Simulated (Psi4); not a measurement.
The Psi4 input:
```
memory 2 GB

molecule mol {
0 3
Sb    0.004843   -0.000785    0.619287
Cl   -1.760197   -0.965587   -0.606784
Cl    0.035972    2.004188   -0.617068
Cl    1.709696   -1.036248   -0.634009
}

set {
  basis sto-3g
  reference uks
  scf_type pk
}

energy('pbe0')
print_variables()
```

### Question
What is the computed nuclear repulsion energy (PBE0/STO-3G in Psi4)?

### Answer
716.4641 Eh

### Question
Give the dipole moment at the level PBE0/STO-3G.

### Answer
3.50 D

The dipole moment belongs to the triplet set in the input, an excited state: the ground state of SbCl3 is a closed-shell singlet. The nuclear repulsion energy depends only on the nuclear charges and the geometry.
